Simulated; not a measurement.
Problem. Species: Th3+. Configuration: [Rn] 5f0.75 7s0.25 (fractional occupations, a model configuration). Method: Dirac Kohn-Sham, PBEsol, spin-unpolarised, spherical densities, point nucleus; open shells fill j = l - 1/2 first; computed with a radial shooting solver on a logarithmic mesh with Libxc functionals. Some entries of the table are withheld. Estimate them.

orbital,occ.,eigenvalue (hartree),<1/r> (bohr^-1)
1s1/2,2,-4035.114,118.3
2s1/2,2,-747.9916,29.75
2p1/2,2,-720.6631,29.64
2p3/2,4,-594.4973,22.21
3s1/2,2,-187.9385,10.84
3p1/2,2,-175.5564,10.73
3p3/2,4,-146.6600,8.773
3d3/2,4,-126.9429,8.677
3d5/2,6,-121.0149,8.274
4s1/2,2,-47.75404,4.639
4p1/2,2,-42.22269,4.525
4p3/2,4,-34.77208,3.849
4d3/2,4,(1),(2)
4d5/2,6,(3),(4)
4f5/2,6,-12.94895,(5)
4f7/2,8,-12.59783,(6)
5s1/2,2,-11.06526,2.038
5p1/2,2,-8.96125,1.924
5p3/2,4,-7.25258,1.676
5d3/2,4,-4.18544,(7)
5d5/2,6,-3.93533,(8)
6s1/2,2,-2.42764,0.8612
6p1/2,2,-1.82391,0.7651
6p3/2,4,-1.53360,0.6705
5f5/2,0.75,-0.88441,(9)
5f7/2,0,-0.86037,(10)
7s1/2,0.25,-0.78176,0.3781

Solution. 
(1) 4d3/2 eigenvalue (hartree): -25.92942
(2) 4d3/2 <1/r> (bohr^-1): 3.667
(3) 4d5/2 eigenvalue (hartree): -24.55207
(4) 4d5/2 <1/r> (bohr^-1): 3.525
(5) 4f5/2 <1/r> (bohr^-1): 3.248
(6) 4f7/2 <1/r> (bohr^-1): 3.195
(7) 5d3/2 <1/r> (bohr^-1): 1.449
(8) 5d5/2 <1/r> (bohr^-1): 1.397
(9) 5f5/2 <1/r> (bohr^-1): 0.8574
(10) 5f7/2 <1/r> (bohr^-1): 0.8381

Cost: the calculation behind this took 0.24 s (wall time) on one thread (processor not recorded).
